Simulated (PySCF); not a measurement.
C11H11N.
Numbering: `[CH2:1]=[CH:2][C:3]1=[C:4]([C@@H:5]([CH3:6])[C:7]#[N:8])[C:9](=[CH2:10])[C:11]1=[CH2:12]` (hydrogens: H13, H14 on C1; H15 on C2; H16 on C5; H17, H18, H19 on C6; H20, H21 on C10; H22, H23 on C12)

Computed by this run: PBE0-D3(BJ)/def2-SVP geometry optimisation, gas phase (PySCF 2.14.0); density fitting, grid level 1; the optimiser is geomeTRIC in internal coordinates, started from a GFN2-xTB structure with every atom displaced at random (about 0.01 Å).

At the end of the run (lengths in Å): C1–H14 1.092, C3=C4 1.378, C5–H16 1.106, C12–H23 1.093, C4–C5 1.494, C10–H21 1.092, C12–H22 1.091, C4–C5–C7 112.4°, C5–C4–C9 129.7°, C3–C4–C5 137.0°, C6–C5–C7 110.7°, C1–C2–C3–C4 177°, C2–C3–C4–C5 -3°, C3–C4–C5–C6 -106°, H16–C5–C4–C3 136°, H15–C2–C3–C4 -3°.

Question: These geometries were met on the way; a selection of coordinates is given. Order them by energy above the end point, lowest first.
A. C1–H14 1.032, C3=C4 1.319, C5–H16 1.077, C12–H23 1.065, C4–C5 1.521, C10–H21 1.066, C12–H22 1.068, C4–C5–C7 109.4°, C5–C4–C9 129.1°, C3–C4–C5 136.0°, C6–C5–C7 109.1°, C1–C2–C3–C4 175°, C2–C3–C4–C5 -3°, C3–C4–C5–C6 -80°, H16–C5–C4–C3 159°, H15–C2–C3–C4 -5°
B. C1–H14 1.096, C3=C4 1.381, C5–H16 1.105, C12–H23 1.093, C4–C5 1.495, C10–H21 1.093, C12–H22 1.091, C4–C5–C7 111.5°, C5–C4–C9 131.2°, C3–C4–C5 135.4°, C6–C5–C7 111.1°, C1–C2–C3–C4 167°, C2–C3–C4–C5 -2°, C3–C4–C5–C6 -86°, H16–C5–C4–C3 155°, H15–C2–C3–C4 -12°
C. C1–H14 1.111, C3=C4 1.390, C5–H16 1.112, C12–H23 1.096, C4–C5 1.493, C10–H21 1.096, C12–H22 1.094, C4–C5–C7 111.9°, C5–C4–C9 132.3°, C3–C4–C5 134.5°, C6–C5–C7 111.5°, C1–C2–C3–C4 164°, C2–C3–C4–C5 -1°, C3–C4–C5–C6 -85°, H16–C5–C4–C3 157°, H15–C2–C3–C4 -12°
D. C1–H14 1.094, C3=C4 1.378, C5–H16 1.105, C12–H23 1.094, C4–C5 1.495, C10–H21 1.093, C12–H22 1.091, C4–C5–C7 111.8°, C5–C4–C9 129.9°, C3–C4–C5 136.6°, C6–C5–C7 111.0°, C1–C2–C3–C4 174°, C2–C3–C4–C5 -5°, C3–C4–C5–C6 -96°, H16–C5–C4–C3 145°, H15–C2–C3–C4 -6°

Answer: D (0.006 eV), B (0.023 eV), C (0.047 eV), A (0.323 eV).

| step | E above end (eV) | rms distance from the end, all atoms (Å) | largest force (eV/Å) | rms shift of all bonds from the end (Å) |
| --- | --- | --- | --- | --- |
| 6 | 0.006 | 0.133 | 0.089 | 0.001 |
| 2 | 0.023 | 0.306 | 0.279 | 0.001 |
| 1 | 0.047 | 0.342 | 0.932 | 0.006 |
| 0 | 0.323 | 0.348 | 4.288 | 0.023 |

Rows stand in the order of the answer.

Timing: the PBE0-D3(BJ)/def2-SVP geometry optimisation behind this (23 atoms in its input) needed 9.5 min on one thread of Arm Neoverse N1, with a peak memory of 0.93 GiB. The host was shared with other jobs, which can slow a run.
